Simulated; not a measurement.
The californium ion Cf76+, configuration [Ar] 3d4.

Method: scalar-relativistic Kohn-Sham, r2SCAN, spin-polarised, spherical densities, finite nucleus; open shells are filled with parallel spins first (spin-orbit coupling, left out, can overturn this in heavy ions); meta-GGA in the generalised Kohn-Sham scheme; Fermi nuclear charge, rms radius 5.84 fm (estimated from 0.836 A^(1/3) + 0.57 fm); computed with a radial shooting solver on a logarithmic mesh with Libxc functionals.

Energy parts (eV):
total: -713597.78
kinetic: 895347.05
electron-nucleus: -1676753.15
Hartree: 75807.66
exchange-correlation: -7999.34

Orbitals (lengths in bohr, moments of r in powers of bohr; r(90%) holds 90 % of the orbital's charge):
orbital,occ.,eigenvalue (eV),r(90%),<1/r>
1s up,1,-141905.4,0.0231,138.0
1s down,1,-141905.3,0.0231,138.0
2s up,1,-32168.36,0.0810,32.77
2s down,1,-32132.44,0.0809,32.80
2p up,3,-27259.52,0.0802,26.34
2p down,3,-27227.93,0.0801,26.37
3s up,1,-12267.60,0.189,12.55
3s down,1,-12222.42,0.189,12.51
3p up,3,-10877.50,0.197,10.78
3p down,3,-10833.95,0.198,10.74
3d up,4,-9924.569,0.182,9.912
3d down,0,-9867.841,0.183,9.893

The highest occupied level is 3d up at -9924.6 eV. Summed over all electrons, <r^2> = 0.2510 bohr^2, which gives a Langevin (diamagnetic) susceptibility term of -0.199 x 10^-6 cm^3/mol. The density falls to 0.001 e/bohr^3 at r = 0.45 bohr.

The calculation behind this took 0.12 s on one thread (processor not recorded).
